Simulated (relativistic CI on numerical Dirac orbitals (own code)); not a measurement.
# Line list: Electric-dipole lines, Fl XLVIII

These numbers are calculated, not measured: Dirac-Coulomb-Breit CI, separate exchange-only KLI orbitals for each configuration, model QED (radiative potential, 1s self-energy scaled to tabulated hydrogen-like ionisation energies up to Z = 110 and extrapolated), unscaled Slater integrals (own radial code, finite nucleus).

CI space (outside the closed core [Kr] 4d10): 4f¹⁴5s²5p⁵, 4f¹⁴5s²5p⁴5d, 4f¹⁴5s5p⁶, 4f¹⁴5s²5p⁴5f, 4f¹⁴5s5p⁵5d, 4f¹⁴5s²5p⁴5g, 4f¹⁴5s5p⁵5f, 4f¹⁴5s²5p³5d5f, 4f¹⁴5s5p⁵5g, 4f¹⁴5s²5p⁴6s, 4f¹³5s²5p⁶, 4f¹⁴5s5p⁴5d², 4f¹⁴5p⁶5d, 4f¹⁴5s²5p⁴6p, 4f¹⁴5p⁶5f, 4f¹⁴5s²5p³5f6s, 4f¹⁴5s5p⁴5d6s, 4f¹⁴5s²5p⁴6d, 4f¹⁴5p⁶6s, 4f¹⁴5s5p⁵6s, 4f¹³5s²5p⁵5d, 4f¹⁴5s²5p³5f5g, 4f¹⁴5s5p⁴5d5g, 4f¹⁴5p⁶5g, 4f¹⁴5p⁵5d², 4f¹⁴5p⁴5d³, 4f¹⁴5p⁴5d²5f, 4f¹⁴5p⁴5d²5g, 4f¹⁴5s²5p³5d6s, 4f¹⁴5s²5p²5d²6s, 4f¹⁴5s²5p²5d5f6s, 4f¹⁴5s5p³5d²6s, 4f¹⁴5s²5p²5d5g6s, 4f¹⁴5s5p³5d5f6s, 4f¹⁴5s²5p³6s², 4f¹⁴5s²5p²5d6s², 4f¹⁴5s²5p²5f6s², 4f¹⁴5s5p³5d6s², 4f¹⁴5s²5p²5g6s², 4f¹⁴5s5p³5f6s². Double excitations out of closed p, d and f shells are left out; levels of such configurations are missing from the list, as are those of other unlisted configurations, and high levels can miss mixing partners. These lack a partner that the ground configuration has and come out too high: 4f¹⁴5s²5p⁴6s, 4f¹³5s²5p⁶, 4f¹⁴5s²5p⁴6p, 4f¹⁴5s²5p⁴6d, 4f¹³5s²5p⁵5d.

| λ vac (nm) | Lower | Upper | A (s⁻¹) | gf | Branching (%) |
| --- | --- | --- | --- | --- | --- |
| 2.2037 | 4f¹⁴5s²5p⁴5d ²F7/2 [5] | 4f¹⁴5s²5p³5d6s ²F°5/2 [155] | 5.58e+12 | 2.44e+00 | 52.2 |
| 2.2041 | 4f¹⁴5s²5p⁴5d ⁴D5/2 [3] | 4f¹⁴5s²5p³5d6s ²D°3/2 [153] | 6.22e+12 | 1.81e+00 | 76.9 |
| 2.2114 | 4f¹⁴5s²5p⁴5d ²F7/2 [5] | 4f¹⁴5s²5p³5d6s ²F°7/2 [152] | 3.86e+12 | 2.26e+00 | 83.7 |
| 2.2127 | 4f¹⁴5s²5p⁴5d ⁴F9/2 [8] | 4f¹⁴5s²5p³5d6s ⁴F°9/2 [187] | 3.80e+12 | 2.79e+00 | 80.7 |
| 2.2253 | 4f¹⁴5s²5p⁵ ²P°3/2 [1] | 4f¹⁴5s²5p⁴6s ²P3/2 [43] | 9.95e+12 | 2.95e+00 | 100.0 |
| 2.5351 | 4f¹⁴5s²5p⁴5f ²G°9/2 [19] | 4f¹⁴5s²5p³5d5f ²G7/2 [371] | 6.48e+12 | 4.99e+00 | n/a |
| 2.5383 | 4f¹⁴5s²5p⁴5f ⁴F°7/2 [17] | 4f¹⁴5s²5p³5d5f ²G7/2 [365] | 7.53e+12 | 5.82e+00 | n/a |
| 2.5387 | 4f¹⁴5s²5p⁴5f ²G°9/2 [19] | 4f¹⁴5s²5p³5d5f ²G9/2 [369] | 4.98e+12 | 4.81e+00 | n/a |
| 2.5611 | 4f¹⁴5s²5p⁵ ²P°3/2 [1] | 4f¹⁴5s²5p⁴5d ²P3/2 [33] | 1.03e+13 | 4.04e+00 | 99.9 |
| 2.5625 | 4f¹⁴5s²5p⁴5f ⁴G°11/2 [22] | 4f¹⁴5s²5p³5d5f ⁴G11/2 [393] | 6.40e+12 | 7.57e+00 | n/a |
| 2.5633 | 4f¹⁴5s²5p⁵ ²P°3/2 [1] | 4f¹⁴5s²5p⁴5d ²P1/2 [32] | 1.48e+13 | 2.91e+00 | 100.0 |
| 2.5645 | 4f¹⁴5s²5p⁴5f ²G°9/2 [21] | 4f¹⁴5s²5p³5d5f ⁴F9/2 [389] | 9.12e+12 | 9.00e+00 | n/a |
| 2.5647 | 4f¹⁴5s²5p⁵ ²P°3/2 [1] | 4f¹⁴5s²5p⁴5d ²D5/2 [31] | 1.07e+13 | 6.35e+00 | 100.0 |
| 2.5687 | 4f¹⁴5s²5p⁴5f ²G°9/2 [21] | 4f¹⁴5s²5p³5d5f ⁴G11/2 [384] | 6.89e+12 | 8.18e+00 | n/a |
| 2.5694 | 4f¹⁴5s²5p⁴5f ²F°5/2 [15] | 4f¹⁴5s²5p³5d5f ⁴G7/2 [339] | 5.62e+12 | 4.45e+00 | n/a |
| 2.5727 | 4f¹⁴5s²5p⁴5f ⁴G°11/2 [22] | 4f¹⁴5s²5p³5d5f ⁴H13/2 [386] | 9.68e+12 | 1.34e+01 | n/a |
| 2.5744 | 4f¹⁴5s²5p⁴5f ²G°9/2 [19] | 4f¹⁴5s²5p³5d5f ²H11/2 [353] | 7.71e+12 | 9.19e+00 | n/a |
| 2.5763 | 4f¹⁴5s²5p⁴5f ⁴F°7/2 [17] | 4f¹⁴5s²5p³5d5f ²H9/2 [346] | 9.87e+12 | 9.82e+00 | n/a |
| 2.5769 | 4f¹⁴5s²5p⁴5f ²F°5/2 [20] | 4f¹⁴5s²5p³5d5f ²G7/2 [371] | 6.45e+12 | 5.14e+00 | n/a |
| 2.7915 | 4f¹⁴5s²5p⁴5d ²F7/2 [5] | 4f¹⁴5s²5p⁴6p ²D°5/2 [60] | 4.84e+12 | 3.39e+00 | 75.0 |
| 2.8387 | 4f¹⁴5s²5p⁴5d ⁴D5/2 [3] | 4f¹⁴5s5p⁵5d ²D°3/2 [52] | 4.26e+12 | 2.06e+00 | 39.2 |
| 2.8417 | 4f¹⁴5s²5p⁴5d ⁴F9/2 [8] | 4f¹⁴5s5p⁵5d ²F°7/2 [90] | 5.12e+12 | 4.96e+00 | 48.9 |
| 2.8525 | 4f¹⁴5s²5p⁴5d ²F7/2 [5] | 4f¹⁴5s5p⁵5d ²F°5/2 [50] | 5.01e+12 | 3.67e+00 | 50.9 |
| 2.8934 | 4f¹⁴5s²5p⁴5d ²D5/2 [10] | 4f¹⁴5s5p⁵5d ²D°5/2 [91] | 5.56e+12 | 4.19e+00 | 57.2 |
| 2.9166 | 4f¹⁴5s²5p⁴5d ²F7/2 [7] | 4f¹⁴5s5p⁵5d ²D°5/2 [83] | 3.72e+12 | 2.85e+00 | 77.0 |
| 2.9269 | 4f¹⁴5s²5p⁴5d ⁴D5/2 [3] | 4f¹⁴5s5p⁵5d ⁴D°5/2 [47] | 2.99e+12 | 2.31e+00 | 62.9 |
| 2.9318 | 4f¹⁴5s²5p⁴5d ²F7/2 [5] | 4f¹⁴5s5p⁵5d ⁴F°7/2 [48] | 3.68e+12 | 3.80e+00 | 79.9 |
| 2.9645 | 4f¹⁴5s²5p⁴5d ⁴F9/2 [8] | 4f¹⁴5s5p⁵5d ⁴F°9/2 [77] | 3.40e+12 | 4.48e+00 | 76.4 |
| 4.5288 | 4f¹⁴5s²5p⁴5d ²F7/2 [5] | 4f¹⁴5s²5p⁴5f ²G°9/2 [19] | 1.84e+12 | 5.66e+00 | 95.6 |
| 4.5313 | 4f¹⁴5s²5p⁴5d ⁴D3/2 [2] | 4f¹⁴5s²5p⁴5f ²F°5/2 [15] | 9.72e+11 | 1.79e+00 | 60.0 |
| 4.5324 | 4f¹⁴5s²5p⁴5d ⁴D5/2 [3] | 4f¹⁴5s²5p⁴5f ⁴F°7/2 [17] | 1.29e+12 | 3.18e+00 | 74.8 |
| 4.5380 | 4f¹⁴5s²5p⁴5d ²D3/2 [6] | 4f¹⁴5s²5p⁴5f ²F°5/2 [20] | 1.53e+12 | 2.83e+00 | 86.9 |
| 5.0013 | 4f¹⁴5s²5p⁴5f ²G°9/2 [19] | 4f¹⁴5s²5p³5d5f ⁴G11/2 [135] | 2.50e+12 | 1.13e+01 | n/a |
| 5.0310 | 4f¹⁴5s²5p⁴5f ²F°7/2 [25] | 4f¹⁴5s²5p³5d5f ²G9/2 [147] | 2.16e+12 | 8.20e+00 | n/a |
| 5.0861 | 4f¹⁴5s²5p⁴5f ⁴F°7/2 [17] | 4f¹⁴5s²5p³5d5f ⁴G9/2 [130] | 2.11e+12 | 8.17e+00 | n/a |
| 5.1234 | 4f¹⁴5s²5p⁴5f ⁴G°11/2 [22] | 4f¹⁴5s²5p³5d5f ⁴H13/2 [139] | 2.36e+12 | 1.30e+01 | n/a |
| 5.1254 | 4f¹⁴5s²5p⁵ ²P°1/2 [13] | 4f¹⁴5s²5p⁴5d ²D3/2 [40] | 2.70e+12 | 4.25e+00 | 96.4 |
| 5.1554 | 4f¹⁴5s²5p⁵ ²P°3/2 [1] | 4f¹⁴5s²5p⁴5d ²D5/2 [12] | 2.45e+12 | 5.85e+00 | 100.0 |
| 5.1614 | 4f¹⁴5s²5p⁴5f ²F°5/2 [15] | 4f¹⁴5s²5p³5d5f ⁴F7/2 [121] | 1.54e+12 | 4.91e+00 | n/a |
| 5.1694 | 4f¹⁴5s²5p⁴5d ⁴F9/2 [8] | 4f¹⁴5s²5p⁴5f ⁴G°11/2 [22] | 1.40e+12 | 6.72e+00 | 100.0 |
| 5.1702 | 4f¹⁴5s²5p⁴5d ²F7/2 [7] | 4f¹⁴5s²5p⁴5f ²G°9/2 [21] | 1.19e+12 | 4.77e+00 | 90.3 |
| 5.1785 | 4f¹⁴5s²5p⁴5d ²D5/2 [10] | 4f¹⁴5s²5p⁴5f ²F°7/2 [29] | 1.07e+12 | 3.43e+00 | 82.0 |
| 5.2417 | 4f¹⁴5s²5p⁵ ²P°3/2 [1] | 4f¹⁴5s²5p⁴5d ²P3/2 [11] | 1.72e+12 | 2.83e+00 | 100.0 |
| 5.3356 | 4f¹⁴5s²5p⁴5f ²F°7/2 [29] | 4f¹⁴5s²5p³5d5f ²G9/2 [143] | 1.71e+12 | 7.28e+00 | n/a |
| 5.4144 | 4f¹⁴5s²5p⁴5f ²G°9/2 [21] | 4f¹⁴5s²5p³5d5f ²H11/2 [125] | 1.18e+12 | 6.21e+00 | n/a |

Terms are leading LS components. Brackets give the number of a level in order of energy, since labels repeat. The list gives strong lines, with weight on those to low levels, without lines whose two gauges differ by over a factor of 2.5, among the lowest 400 of 8548 levels, so that lines to higher ones, which can be the strongest, are missing. Levels whose partners in the same complex of configurations lie outside the list can be far off, and so can their lines. Rates are taken at the computed energies, electric ones in the length gauge.

At this charge energies of transitions that change n are usually good to better than 1 %, and those within a shell (Δn = 0) to a few per cent.

LS names give the leading component of a level, which can be under half, so a name can repeat, a term be missing and a line seem to break the LS rules.

Run time: the calculation behind this needed 12 s on one thread of Arm Neoverse V2. The host was shared with other jobs.
